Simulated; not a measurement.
`C#[C][Zr]([F])([Cl])[Cl]` and `[F][Zr]([Cl])([Cl])[Cl]` differ in one atom or group.

PBE0-D4/def2-TZVP geometries, multiplicity 1.

Elements past krypton have def2 core potentials.

```csv
property,`C#[C][Zr]([F])([Cl])[Cl]`
zero-point energy (PBE0-D4/def2-TZVP) / kJ/mol,59.5
LUMO energy (ωB97M-V/def2-TZVPP) / eV,-0.66
HOMO–LUMO gap (B3LYP/def2-TZVPP) / eV,5.62
HOMO–LUMO gap (ωB97M-V/def2-TZVPP) / eV,10.30
"ideal-gas entropy at 298 K and 1 bar (rigid rotor, harmonic PBE0-D4/def2-TZVP) / J/(mol·K)",404
HOMO energy (B3LYP/def2-TZVPP) / eV,-8.50
```

(1) Give the same properties after the change, and the shifts. (An estimate is asked.)

Results:

(1) Computed: 
```
                                                                                  property  `[F][Zr]([Cl])([Cl])[Cl]`  shift
                                            zero-point energy (PBE0-D4/def2-TZVP) / kJ/mol                       15.2  -44.3
                                                     LUMO energy (ωB97M-V/def2-TZVPP) / eV                      -0.30   0.36
                                                     HOMO–LUMO gap (B3LYP/def2-TZVPP) / eV                       6.78   1.16
                                                   HOMO–LUMO gap (ωB97M-V/def2-TZVPP) / eV                      11.59   1.29
ideal-gas entropy at 298 K and 1 bar (rigid rotor, harmonic PBE0-D4/def2-TZVP) / J/(mol·K)                        369    -35
                                                       HOMO energy (B3LYP/def2-TZVPP) / eV                      -9.41  -0.91
```

With PBE0 the HOMO falls by 0.94 eV and the LUMO rises by 0.26 eV, so the gap widens by about 1.20 eV. PBE moves the HOMO by -0.75 eV and ωB97M-V by -0.93 eV. The zero-point energy changes by -44.3 kJ/mol with -6 modes.

B3LYP here is the variant with VWN-RPA as its local correlation; programs differ in this.

Wall-clock times of runs on species here (5 to 7 atoms): PBE0-D4/def2-TZVPP single point (2 runs), 4.4 to 4.5 s each; B97M-V/def2-TZVPP single point (2 runs), 9.5 to 12 s each; wB97M-V/def2-TZVPP single point (2 runs), 16 s each; PBE0-D4/def2-TZVP relaxation (2 runs), 18 to 38 s each; PBE0-D4/def2-TZVP vibrational analysis (2 runs), 86 s to 2.3 min each. They ran on 4 threads of Arm Neoverse V1. The hosts were shared with other jobs. The program was a development build.
